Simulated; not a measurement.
Reactions of FH$_{6}$NOSi$_{2}$, SMILES `O[SiH](F)N[SiH3]`.

Computed with an electronic-structure code on PBE0-D4/def2-TZVP structures; ΔE is electronic, products minus reactants. CCSD(T)/CBS adds triple-zeta CCSD(T) − MP2 to the extrapolated MP2 energy (def2 sets, frozen cores). This one scheme is used for every species, atoms too. DFT in def2-TZVPP. No spin–orbit coupling; open shells (•) take unrestricted orbitals. Spin–orbit coupling would lower the free atoms: a little for F, O, Si. One conformer a species, not always the lowest.

```tsv
reaction	r2SCAN-D4 (eV)	PBE-D4 (eV)	CCSD(T)/CBS(def2) (eV)
`O[SiH](F)N[SiH3]` → `[NH][SiH3]`• + `O[SiH]F`•	5.07	5.07	5.49
`O[SiH](F)N[SiH3]` → `[NH][SiH](O)F`• + `[SiH3]`•	4.69	4.78	5.09
`O[SiH](F)N[SiH3]` + `C=NB[SiH3]` → `O[SiH]([SiH3])N[SiH3]` + `C=NBF`	0.57	0.46	0.56
`O[SiH](F)N[SiH3]` + `C=C[SiH2]O` → `O[SiH2]/C=C\[SiH](O)F` + `N[SiH3]`	0.68	0.58	0.73
`O[SiH](F)N[SiH3]` → F• + 6 H• + N• + O• + 2 Si•	41.03	41.17	41.40
`O[SiH](F)N[SiH3]` → `N[SiH3]` + `O[Si]F`	2.42	2.10	2.32
```

Largest T1 diagnostic: 0.017, for `C=NB[SiH3]`.

Wall-clock times of runs on species here: PBE0-D4/def2-TZVP relaxation (12 runs), 2 s to 3.2 min each. They ran on 2 to 4 threads of various AMD EPYC, Arm Neoverse and Intel Xeon processors (where recorded), plus one NVIDIA H100 GPU for 2 of the runs. Some shared hosts and GPUs; development build.
